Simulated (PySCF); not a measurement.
Tc, charge +1, singlet (a state made from the parent by changing its charge) (core potentials on Tc); PySCF with SVWN5/def2-SVP.

Input for PySCF:
```python
from pyscf import gto, scf, dft

mol = gto.Mole()
mol.atom = '''
    Tc    0.000000    0.000000    0.000000
'''
mol.basis = 'def2-svp'
mol.ecp = {'Tc': 'def2-svp'}
mol.charge = 1
mol.spin = 0
mol.verbose = 4
mol.build()

mf = dft.RKS(mol)
mf.xc = 'lda,vwn'
mf.kernel()
mf.analyze()
```

It wrote (shortened):

```
PySCF version 2.14.0

[INPUT] verbose = 4
[INPUT] num. atoms = 1
[INPUT] num. electrons = 14
[INPUT] charge = 1
[INPUT] spin (= nelec alpha-beta = 2S) = 0
[INPUT] symmetry False subgroup None
[INPUT] Mole.unit = angstrom
[INPUT] Symbol           X                Y                Z      unit          X                Y                Z       unit  Magmom
[...]
nuclear repulsion = 0
number of shells = 11
number of NR pGTOs = 57
number of NR cGTOs = 31
basis = def2-svp
ecp = {'Tc': 'def2-svp'}

******** <class 'pyscf.dft.rks.RKS'> ********
method = RKS
initial guess = minao
damping factor = 0
level_shift factor = 0
DIIS = <class 'pyscf.scf.diis.CDIIS'>
diis_start_cycle = 1
diis_space = 8
diis_damp = 0
SCF conv_tol = 1e-09
SCF conv_tol_grad = None
SCF max_cycles = 50
direct_scf = True
direct_scf_tol = 1e-13
XC library pyscf.dft.libxc version 7.1.2
    S. Lehtola, C. Steigemann, M. J. T. Oliveira, and M. A. L. Marques,  SoftwareX 7, 1–5 (2018)
XC functionals = lda,vwn
    P. A. M. Dirac,  Math. Proc. Cambridge Philos. Soc. 26, 376 (1930)
    F. Bloch,  Z. Phys. 57, 545 (1929)
    S. H. Vosko, L. Wilk, and M. Nusair,  Can. J. Phys. 58, 1200 (1980)
radial grids:
    Treutler-Ahlrichs [JCP 102, 346 (1995); DOI:10.1063/1.469408] (M4) radial grids

becke partition: Becke, JCP 88, 2547 (1988); DOI:10.1063/1.454033
pruning grids: <function nwchem_prune>
grids dens level: 3
symmetrized grids: False
atomic radii adjust function: <function treutler_atomic_radii_adjust>
small_rho_cutoff = 0
Set gradient conv threshold to 3.16228e-05
Initial guess from minao.
tot grids = 22176
init E= -72.4040828541717

WARN: HOMO -0.459752316486316 == LUMO -0.459752316486314

cycle= 1 E= -80.0481294097153  delta_E= -7.64  |g|= 0.305  |ddm|=  2.5
[...]
cycle= 2 E= -79.9351141163544  delta_E= 0.113  |g|= 0.537  |ddm|= 3.32
[...]
cycle= 3 E= -79.9930659261877  delta_E= -0.058  |g|= 0.331  |ddm|= 2.77
[...]
cycle= 4 E= -80.0091915775778  delta_E= -0.0161  |g|= 0.345  |ddm|= 3.16
[...]
cycle= 5 E= -79.9797952983039  delta_E= 0.0294  |g|= 0.334  |ddm|= 2.54
[...]
cycle= 6 E= -79.9874335586639  delta_E= -0.00764  |g|= 0.315  |ddm|= 3.06
[...]
cycle= 7 E= -79.9894206965799  delta_E= -0.00199  |g|= 0.312  |ddm|= 2.86
[...]
cycle= 8 E= -79.9909211380858  delta_E= -0.0015  |g|= 0.318  |ddm|= 2.76

WARN: HOMO -0.428222662973981 == LUMO -0.427586880015437

cycle= 9 E= -80.0025827855567  delta_E= -0.0117  |g|= 0.305  |ddm|= 2.32
[...]
[...]
[...]
cycle= 32 E= -79.9870522594614  delta_E= 0.0101  |g|= 0.318  |ddm|= 0.693

WARN: HOMO -0.42836009827736 == LUMO -0.427680749875299

cycle= 33 E= -80.0099411115972  delta_E= -0.0229  |g|= 0.299  |ddm|= 3.18
[...]
cycle= 34 E= -80.0007782592808  delta_E= 0.00916  |g|= 0.323  |ddm|= 1.98
[...]
cycle= 35 E= -79.997944767867  delta_E= 0.00283  |g|= 0.321  |ddm|= 2.63
[...]
cycle= 36 E= -79.9953960177326  delta_E= 0.00255  |g|= 0.309  |ddm|= 2.31
[...]
cycle= 37 E= -79.9734877972975  delta_E= 0.0219  |g|= 0.366  |ddm|= 2.91
[...]
cycle= 38 E= -79.988609630303  delta_E= -0.0151  |g|= 0.315  |ddm|= 1.93
[...]
cycle= 39 E= -79.9914988745207  delta_E= -0.00289  |g|= 0.336  |ddm|= 2.69

WARN: HOMO -0.423727975758248 == LUMO -0.423373519574907

cycle= 40 E= -80.0310581401146  delta_E= -0.0396  |g|= 0.275  |ddm|= 2.41
[...]
cycle= 41 E= -79.9814626159153  delta_E= 0.0496  |g|= 0.337  |ddm|= 2.81
[...]
cycle= 42 E= -80.0028460460277  delta_E= -0.0214  |g|= 0.306  |ddm|= 2.36

WARN: HOMO -0.426945787707664 == LUMO -0.426685015829386

cycle= 43 E= -80.0964297177723  delta_E= -0.0936  |g|= 0.0785  |ddm|= 2.76
[...]
cycle= 44 E= -80.0321806360243  delta_E= 0.0642  |g|= 0.274  |ddm|= 3.02
[...]
cycle= 45 E= -80.057727507407  delta_E= -0.0255  |g|= 0.207  |ddm|= 2.27
[...]
cycle= 46 E= -80.0087094084327  delta_E= 0.049  |g|= 0.287  |ddm|=  2.4
[...]
cycle= 47 E= -79.9908371979579  delta_E= 0.0179  |g|= 0.325  |ddm|= 2.66

WARN: HOMO -0.423121646792146 == LUMO -0.42276842764002

cycle= 48 E= -80.0264843614312  delta_E= -0.0356  |g|= 0.28  |ddm|= 2.05

WARN: HOMO -0.423370318831743 == LUMO -0.422540976997408

cycle= 49 E= -80.0128085338469  delta_E= 0.0137  |g|= 0.289  |ddm|= 1.78
[...]
cycle= 50 E= -80.0271519157452  delta_E= -0.0143  |g|= 0.278  |ddm|= 0.877
SCF not converged.
SCF energy = -80.0271519157452
**** SCF Summaries ****
Total Energy =                         -80.027151915745222
Nuclear Repulsion Energy =               0.000000000000000
One-electron Energy =                 -134.835596716283135
Two-electron Energy =                   54.808444800537913
Two-electron Coulomb Energy =           63.334583161412183
DFT Exchange-Correlation Energy =       -8.526138360874274
HOMO-LUMO gap [eV] =                     0.029838244541757
**** MO energy ****
[...]
WARN: System has nonzero charge 1; the dipole moment is origin-dependent.
Location of origin: [0. 0. 0.]

Dipole moment(X, Y, Z, Debye): -0.00000,  0.00000,  0.00000
```

Convergence was not reached.
